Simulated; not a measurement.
Input (FCI/6-31G):

Input:
```yaml
crystal:
  periodic: [false, false, false]
  atoms:
    - {symbol: Si, position_ang: [-0.00000000, -0.00000000, -0.10196874]}
    - {symbol: H, position_ang: [0.00000000, 0.00000000, 1.42756239]}
basis:
  gaussian:
    orbitals: 6-31G
magnetization: {spin_polarized: true, initial_magnetization: 1}
correlation: {method: fci, electrons: outside_noble_gas}
```

Output:

```
WARN dft: RAYON_NUM_THREADS=1 ignored (pool sized by the plan → 1); use --threads N
Functional definition: HF
integrals: 0.00 GiB planned
287 factors; integrals over basis functions are off by at most 3.4e-8 eV
mean field: 0.04 GiB planned
mean field evaluation 1: about -7874.5799 eV, gradient 3.4e0 eV
mean field evaluation 2: about -7874.5803 eV, gradient 3.4e0 eV
mean field evaluation 4: about -7874.7590 eV, gradient 3.0e-1 eV
mean field evaluation 8: about -7874.7611 eV, gradient 5.7e-7 eV
mean field evaluation 16: about -7874.7611 eV, gradient 4.0e-6 eV
mean field evaluation 32: about -7874.7612 eV, gradient 1.7e-1 eV
mean field -7874.76106641 eV, -289.3921314857 hartree, gradient 1.4e-6 eV, S^2 0.753206; 4 other end points of the search recorded, 0 dependent functions left out
5 core orbitals not correlated
reference -7874.74120885 eV, -289.3914017341 hartree; 3, 2 occupied and 7, 8 virtual orbitals, 287 factors
configuration interaction: 0.02 GiB planned
state -7875.99252765 eV, -289.4373868517 hartree
Total energy: -7875.99252765 eV, -289.4373868517 hartree
```
